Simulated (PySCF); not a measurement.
## CH10GeOSi2

The system: CH10GeOSi2, a small molecule; neutral, singlet. The structure, one conformer, was relaxed in the gas phase by PBE0-D3(BJ)/def2-SVP. No frequency run checks that it is a minimum.

SMILES: C[SiH]([GeH3])O[SiH3]

```xyz
15

Si   -0.118   -0.061   -0.880
O     0.650   -1.186    0.082
Si    0.778   -1.800    1.615
C     1.155    1.099   -1.608
Ge   -1.717    1.142    0.440
H    -0.821   -0.793   -1.978
H     1.358   -0.778    2.540
H    -0.562   -2.211    2.132
H     1.676   -2.988    1.569
H     1.667    1.670   -0.818
H     1.913    0.533   -2.170
H     0.677    1.816   -2.294
H    -3.171    0.750    0.117
H    -1.585    2.665    0.235
H    -1.479    0.856    1.939
```
Atom numbers follow the order of the file, from 1.

Shieldings: GIAO PBE0/pcSseg-1. Shifts are against computed references at the same level: C TMS (σ 184.4 ppm), H TMS (σ 31.27 ppm), Si TMS (σ 352.0 ppm). Core levels by delta-SCF with SCAN, pcX-2 on the ionised atom and pcseg-1 elsewhere, spin-free X2C (2p3/2 is the spin-free 2p value less a third of a first-order spin-orbit splitting); from the vacuum level, for chosen atoms.

Question: Give the shieldings and core levels atom by atom.

Answer: 
| atoms | bonded to | σ (ppm) | δ (ppm) | core level (eV) |
| --- | --- | --- | --- | --- |
| Si1 | 1 C + 1 Ge + 1 O + 1 H | 347.9 | 4.1 | 2p3/2 107.01 |
| O2 | 2 Si | 319.1 | - | 1s 537.65 |
| Si3 | 1 O + 3 H | 390.0 | -38.0 | 2p3/2 107.48 |
| C4 | 1 Si + 3 H | 180.5 | 3.9 | 1s 290.25 |
| Ge5 | 1 Si + 3 H | 1686.6 | - | - |
| H6 | 1 Si | 25.71 | 5.56 | - |
| H7 H8 H9 | 1 Si | 26.30 | 4.97 | - |
| H10 H11 H12 | 1 C | 30.72 | 0.55 | - |
| H13 H14 H15 | 1 Ge | 27.79 | 3.47 | - |

Values are those of this one static structure, with the three H of a rotating XH3 group averaged; atoms that internal rotation interchanges would show their mean in an NMR spectrum.

Question: Which of Si1, Si3 holds its core electrons tightest, and by how much against the loosest?

Answer: Si3 (bonded to 1 O + 3 H), by 0.47 eV over Si1 (bonded to 1 C + 1 Ge + 1 O + 1 H).

Question: By CAM-B3LYP/def2-SVPD (TDDFT singlets, Tamm-Dancoff triplets, ionisation by delta-SCF), where does absorption start, and what does vertical ionisation take?

Answer: The lowest singlet lies at 6.39 eV (f 0.019), the strongest of the first 6 at 7.61 eV (f 0.155), the lowest triplet at 5.79 eV; vertical ionisation takes 9.68 eV.

Shieldings and excitations lack spin-orbit coupling, which matters at and next to atoms heavier than Zn.

Time and hardware: 3 timed runs behind this (inputs of 15 atoms) took 22 s to 2.1 min of wall time each, on one thread of Arm Neoverse V1. For example: PBE0/pcSseg-1 NMR shielding, 22 s; TDDFT CAM-B3LYP/def2-SVPD, 2.1 min. This isn't a like-for-like benchmark. The hosts were shared with other jobs, which can slow a run.
